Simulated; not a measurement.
Basis-set extrapolation for CH$_{5}$B$_{2}$FO (PBE0-D4/def2-TZVP geometry, frozen core, the Gaussian-basis code of the program). Multiplicity 1, RHF reference.

```csv
,def2-TZVPP,def2-QZVPP
HF,-264.528608,-264.540673
MP2 correlation,-0.864711,-0.931703
CCSD(T) correlation,-0.933351,not run
```

Energies in hartree. Use E(X) = E(∞) + A·exp(−7.88·√X) for Hartree–Fock and E(X) = E(∞) + B·X^(−2.97) for correlation, with X = 3 and 4, and add CCSD(T) minus MP2 of the smaller set to the MP2 limit.

Question: What is the CCSD(T) energy at the basis-set limit?

Answer: HF limit: -264.540673 + (-0.012065) × 0.13774 = -264.54233. MP2 limit: -0.931703 + (-0.066992) × 0.74074 = -0.98133. Higher-order term: -0.933351 − (-0.864711) = -0.06864. Total: -265.59230 hartree, 342.2 kJ/mol below CCSD(T)/def2-TZVPP.

Wall times of runs on this molecule (10 atoms): PBE0-D4/def2-TZVPP single point, 2.8 s; PBE0-D4/def2-TZVP vibrational analysis, 2.3 min. They ran on 2 threads of Arm Neoverse V2. The hosts were shared with other jobs. The program was a development build.
